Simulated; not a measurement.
Caution: the restricted solution is unstable towards spin-unrestricted or complex orbitals, so a lower solution exists and this singlet may not be the ground state. This singlet lies 0.64 eV below the relaxed triplet at the level composite: frozen-core CCSD(T) with HF/cc-pVQZ and the correlation energy extrapolated as X^-3 from cc-pVTZ and cc-pVQZ, plus CCSDT(Q) minus CCSD(T) in cc-pVDZ.

A geometry relaxed with B3LYP-D3(BJ)/def2-TZVP, charge 1, multiplicity 1:

```xyz
4

N     -0.1133     0.0053    -0.0011
S      1.4342    -0.0666     0.0143
H     -0.6201     0.8976    -0.0080
H     -0.7007    -0.8363    -0.0052
```

**Question.** Write the SMILES of this molecule.

**Answer.** `N[S+]`
